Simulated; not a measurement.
At+, 84 electrons, occupied as [Xe] 4f14 5d9 6s2 6p5 (not the ground configuration). All-electron calculation, scalar-relativistic Kohn-Sham, SCAN, spin-unpolarised, spherical densities, finite nucleus; meta-GGA in the generalised Kohn-Sham scheme; Fermi nuclear charge, rms radius 5.5391 fm. Program: a radial shooting solver on a logarithmic mesh with Libxc functionals.

Normalised radial functions P(r) = r R(r), r in bohr:

r	4d	4f
0.001957	0.0002	0.0000
0.002652	0.0005	0.0000
0.003594	0.0011	0.0000
0.004832	0.0025	0.0000
0.006548	0.0056	0.0000
0.008804	0.0121	0.0001
0.01193	0.0264	0.0004
0.01604	0.0548	0.0012
0.02174	0.1122	0.0036
0.02946	0.2183	0.0102
0.03961	0.3896	0.0267
0.05369	0.6401	0.0681
0.07218	0.9071	0.1574
0.09783	1.0487	0.3378
0.1326	0.8122	0.6419
0.1782	0.0739	1.0391
0.2416	-0.9792	1.4331
0.3248	-1.6911	1.6065
0.4402	-1.6272	1.4317
0.5966	-0.9844	0.9825
0.8021	-0.3799	0.5083
1.087	-0.0842	0.1828
1.461	-0.0098	0.0435
1.981	-0.0005	0.0057
2.663	0.0000	0.0004
3.609	0.0000	0.0000
4.891	0.0000	0.0000
6.576	0.0000	0.0000

4d: eigenvalue -510.48 eV, 1 radial node at r = 0.182 bohr, <r> = 0.406 bohr, 90 % of the charge inside 0.603 bohr. 4f: eigenvalue -212.44 eV, 0 radial nodes, <r> = 0.418 bohr, 90 % of the charge inside 0.656 bohr.

The calculation behind this needed 0.15 s of wall time on one thread of Arm Neoverse V2. The host was shared with other jobs.
